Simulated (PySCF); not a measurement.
## Static response to an electric field

Species: C4H6ClF3Si.
Geometry (GFN2-xTB, Å), atoms numbered from 1 in this order:
```xyz
15
C4H6ClF3Si angstrom
F     -2.7193   -1.6877   -0.0939
C     -2.2278   -0.4345   -0.0666
F     -3.0628    0.3103   -0.8153
F     -2.3664   -0.0004    1.2011
Si    -0.3882   -0.3508   -0.7003
C      0.5284    1.2710   -0.2810
C      1.6557    0.4532    0.3699
Cl     2.9862    0.2303   -0.7918
C      0.9217   -0.8804    0.5841
H     -0.4014   -0.8940   -2.0528
H      0.0265    1.8942    0.4589
H      0.8628    1.9140   -1.0893
H      2.0995    0.8929    1.2627
H      1.5334   -1.7553    0.3875
H      0.5472   -0.9550    1.6049
```

Level: CAM-B3LYP/def2-SVPD (PySCF), static field, nuclei fixed, core orbitals frozen in the response. The polarisability tensor in these axes (au):

```
x   102.06   4.16  -1.00
y     4.16  78.12   0.44
z    -1.00   0.44  78.75
```

Task: What are the eigenvalues, a third of the trace, and Δα (Δα² = ½Σ(αi − αj)² over the three pairs)?

Result: Principal values 77.19, 78.95 and 102.79 au; mean 86.31 au = 12.79 Å³ = 14.23 × 10⁻⁴⁰ C²·m²/J; Δα = 24.77 au (29 % of the mean).

Task: What is the dipole moment, and where does it point?

Result: (1.05, 0.40, 0.52) D, 1.24 D in size, pointing from the negative to the positive side. Measured along this direction, the outermost atoms are F1 and F3 at the negative end and H13 at the positive end.

Task: What molar refraction does this α imply?

Result: Lorentz–Lorenz: R = (4π/3)N_A α = 2.5225 cm³/(mol·Å³) × 12.79 Å³ = 32.3 cm³/mol, in the limit of long wavelengths.

Task: What would n − 1 = 2πNα be for an ideal gas of these molecules at 400 K and 1 atm, electronic part alone?

Result: N = p/kT = 1.8347 × 10¹⁹ cm⁻³, so n − 1 = 2π × N × 12.79 × 10⁻²⁴ cm³ = 1474 × 10⁻⁶ at long wavelengths, for an ideal gas.

Task: Traceless (Buckingham) quadrupole moment about the centre of nuclear charge: eigenvalues?

Result: -15.59, 6.71, 8.87 D·Å. The values depend on the origin, since the dipole doesn't vanish. The electronic extent ⟨r²⟩ about the same centre is 2002 bohr², a root-mean-square distance of 2.52 Å for the 88 electrons.

Task: Find the Langevin capture rate constant for NO+ (29.998 u) meeting this molecule (173.988 u), k = 2.342 × 10⁻⁹ cm³/s × √(α in Å³ / reduced mass in u).

Result: The reduced mass is 25.59 u, so k = 1.66 × 10⁻⁹ cm³/s. The formula leaves out the permanent dipole, which adds to the capture rate.

Task: Along which axes do the principal values lie, and how far do the nuclei extend along each?

Result: Largest value along (0.99, 0.17, -0.04), where the nuclei span 5.97 Å; middle along (-0.03, 0.37, 0.93), 3.67 Å; least along (-0.17, 0.92, -0.36), 4.01 Å. The strongest response lies along the longest span, while the other two are in reverse order.

Isolated species at its GFN2-xTB geometry (one conformer only).

Cost: the TDDFT CAM-B3LYP/def2-SVPD run behind this (15 atoms in its input) needed 2.4 min (wall time) on one thread of Arm Neoverse N1, with a peak memory of 1.1 GiB. The host was shared with other jobs.
